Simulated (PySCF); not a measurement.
# Telling isomers of C₅H₃F₆P apart by NMR

[PySCF: σ from GIAO-PBE0/pcSseg-1; coordinates at the GFN2-xTB level; one computed conformer; fast rotation and ring inversion assumed for equivalent nuclei; no solvent model; no relativistic terms]

Chemical shifts δ = σref − σ; TMS for 1H (σref 31.72), 13C (σref 186.93), all at this level. Splittings of carbon signals by F and P are missing where no couplings were computed. Where no couplings were computed, multiplicities follow the n + 1 count of equivalent neighbours, and m marks all less simple cases (inequivalent or close neighbours, rings, F or P nearby). Shifts are as computed. Against solution values, carbons near 30 ppm lie about +3 ppm off and those near 130 ppm about +5 ppm. Of 1211 compounds with measured shifts, 218 miss one by over three times the rms of a fit or turn the order of signals round; such compounds aren't used in these exercises.

(1) Tabulate the signals of `CP(C(F)=C(F)F)C(F)=C(F)F`, `C=CP=C(C(F)(F)F)C(F)(F)F`, `C=C/C(=P/C(F)(F)F)C(F)(F)F` and their relative energies.

(2) What is the quickest way to tell C=CP=C(C(F)(F)F)C(F)(F)F from C=C/C(=P/C(F)(F)F)C(F)(F)F?

(3) What is the quickest way to tell CP(C(F)=C(F)F)C(F)=C(F)F from C=CP=C(C(F)(F)F)C(F)(F)F?

(4) What is the quickest way to tell CP(C(F)=C(F)F)C(F)=C(F)F from C=C/C(=P/C(F)(F)F)C(F)(F)F?

## Answers

(1) 
```tsv
SMILES	carbon types	δC	δH	E rel. (kcal/mol)
CP(C(F)=C(F)F)C(F)=C(F)F	4×C 1×CH3	168.6, 133.1, 8.2	1.65 (m, 3H)	42.5
C=CP=C(C(F)(F)F)C(F)(F)F	3×C 1×CH 1×CH2	175.6, 152.9, 152.9, 132.3, 130.2	8.48 (m, 1H), 7.13 (m, 1H), 6.85 (m, 1H)	0.0
C=C/C(=P/C(F)(F)F)C(F)(F)F	3×C 1×CH 1×CH2	198.1, 140.8, 138.3, 134.6, 130.0	7.12 (m, 1H), 6.54 (m, 1H), 6.24 (m, 1H)	6.8
```

Energies are electronic energies at PBE0/pcSseg-1 on these geometries, without zero-point or thermal terms, each for the one conformer computed, which needn't be the lowest.

(2) Both give the same number of carbon signals, with the same numbers of each carbon type, so the positions decide. The first has a carbon double-bonded to a heavier main-group atom (C) at 175.6 ppm, the second a carbon double-bonded to a heavier main-group atom (C) at 198.1 ppm. In the proton spectra the most deshielded non-exchanging signals are 8.48 (m, 1H) and 7.12 (m, 1H).

(3) Count the carbon signals: 3 against 5. The first has a methyl carbon bonded to P (CH3) at 8.2 ppm, the second an alkene CH at 152.9 ppm. Their most deshielded carbons lie at 168.6 and 175.6 ppm. In the proton spectra the most deshielded non-exchanging signals are 1.65 (m, 3H) and 8.48 (m, 1H).

(4) Count the carbon signals: 3 against 5. The first has a methyl carbon bonded to P (CH3) at 8.2 ppm, the second an alkene CH at 140.8 ppm. Their most deshielded carbons lie at 168.6 and 198.1 ppm. In the proton spectra the most deshielded non-exchanging signals are 1.65 (m, 3H) and 7.12 (m, 1H).

Timing: 3 timed runs behind this (PBE0/pcSseg-1 NMR shielding; inputs of 15 atoms) took 48 s to 2.1 min of wall time each, on one thread of AMD EPYC 7R43 or Arm Neoverse V1 (where recorded). Some hosts were shared with other jobs, which can slow a run.
